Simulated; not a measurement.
Species: the actinium ion Ac2+. Configuration: [Rn] 7s1.

All-electron calculation, scalar-relativistic Kohn-Sham, PBE, spin-unpolarised, spherical densities, finite nucleus; Fermi nuclear charge, rms radius 5.6697 fm. Program: a radial shooting solver on a logarithmic mesh with Libxc functionals.

Energy parts (hartree):
part                       energy
total                 -25690.8470
kinetic                29789.9446
electron-nucleus      -64625.6077
Hartree                 9589.0523
exchange-correlation    -444.2361

Orbitals (lengths in bohr, moments of r in powers of bohr; r(max) is where P^2 peaks):
\begin{tabular}{lrrrr}
orbital & occ. & eigenvalue (hartree) & <r^4> & r(max) \\ \hline
1s & 2 & -3932.318 & 2.334e-07 & 0.008618 \\
2s & 2 & -726.4567 & 0.00003248 & 0.05080 \\
2p & 6 & -610.5147 & 0.00002864 & 0.04303 \\
3s & 2 & -181.5606 & 0.001149 & 0.1435 \\
3p & 6 & -149.0706 & 0.001339 & 0.1455 \\
3d & 10 & -119.3422 & 0.001031 & 0.1188 \\
4s & 2 & -45.50411 & 0.02373 & 0.3204 \\
4p & 6 & -34.87112 & 0.03252 & 0.3409 \\
4d & 10 & -23.64975 & 0.04156 & 0.3445 \\
4f & 14 & -11.57759 & 0.05183 & 0.3020 \\
5s & 2 & -10.16678 & 0.4574 & 0.6741 \\
5p & 6 & -6.95801 & 0.7577 & 0.7485 \\
5d & 10 & -3.46560 & 1.682 & 0.8566 \\
6s & 2 & -2.00367 & 11.46 & 1.461 \\
6p & 6 & -1.24339 & 26.22 & 1.741 \\
7s & 1 & -0.53865 & 327.3 & 3.400 \\
\end{tabular}

The highest occupied level is 7s at -14.657 eV. The electron density at the nucleus is 5.31e+06 e/bohr^3 (large components only). For comparison, the ionisation energy in NIST's Atomic Spectra Database is 17.44 eV (semi-empirical). In exact Kohn-Sham theory the highest level is minus the ionisation energy, but local and semilocal functionals leave it too shallow, through self-interaction and a potential that decays too fast; potentials with the right tail come closer.

Beside tabulated values, note that spin-unpolarised runs miss the spin-polarisation part of the exchange energy of open shells, and scalar-relativistic runs lack spin-orbit coupling.

The calculation behind this took 0.13 s on one thread (processor not recorded).
